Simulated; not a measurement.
Q: These are the eigenvalues of the occupied orbitals of an atom or ion with whole-number occupations (hartree). Calculated with a radial shooting solver on a logarithmic mesh with Libxc functionals: non-relativistic Kohn-Sham, LDA (Slater exchange, Perdew-Wang correlation), spin-unpolarised, spherical densities, point nucleus.

orbital  eigenvalue
1s        -4518.379
2s        -830.9087
2p        -807.8640
3s        -243.9771
3p        -232.4656
3d        -210.9432
4s        -91.16436
4p        -85.65351
4d        -75.34146
4f        -60.97966
5s        -45.26575
5p        -42.77599

Which element is it, and in what charge state? The configuration may be excited.

A: Z = 101, mendelevium, charge +34: Md34+ in [Kr] 4d10 4f14 5s2 5p5. The list shows which subshells hold electrons but not how many an open one holds; the 1s level, -4518.4 hartree, gives Z - s = 95.1 by -(Z - s)^2/2, which with screening narrows Z to a few neighbours, and the depths of the outer levels then fix element, charge and occupations together.

Cost: the calculation behind this took 0.09 s of wall time on one thread (processor not recorded).
